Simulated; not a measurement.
Consider the formal exchange of groups at a C–Al bond: `[CH3][AlH][CH2]Br` + `CBr` → `BrCCBr` + `[CH3][AlH2]`.

Isolated molecules relaxed with PBE0-D4/def2-TZVP; ΔE leaves out vibrations. CBS: MP2 limit from def2 TZ/QZ plus the TZ coupled-cluster correction, frozen cores. This one scheme is used for every species. Functionals use def2-TZVPP. For Br outer-core shells are correlated without core-valence functions, which leaves a few kJ/mol of doubt a bond. Scalar relativity is left out up to krypton. One conformer a species, not always the lowest.

```tsv
species	ωB97M-V energy (Eh)
`[CH3][AlH][CH2]Br`	-2896.23277
`CBr`	-2613.90806
`BrCCBr`	-5226.63525
`[CH3][AlH2]`	-283.49289
```

(1) Work out ΔE.

Largest T1 diagnostic among the species: 0.009.

Answers

(1) ΔE = (-5226.63525) + (-283.49289) − (-2896.23277) − (-2613.90806) = 0.01269 Eh = +33.3 kJ/mol. CCSD(T)/CBS gives +29.9 kJ/mol.

Wall-clock times of runs on species here: PBE0-D4/def2-TZVP vibrational analysis (2 runs), 26 to 36 s each. They ran on 2 threads (processor not recorded). Development build of the program.
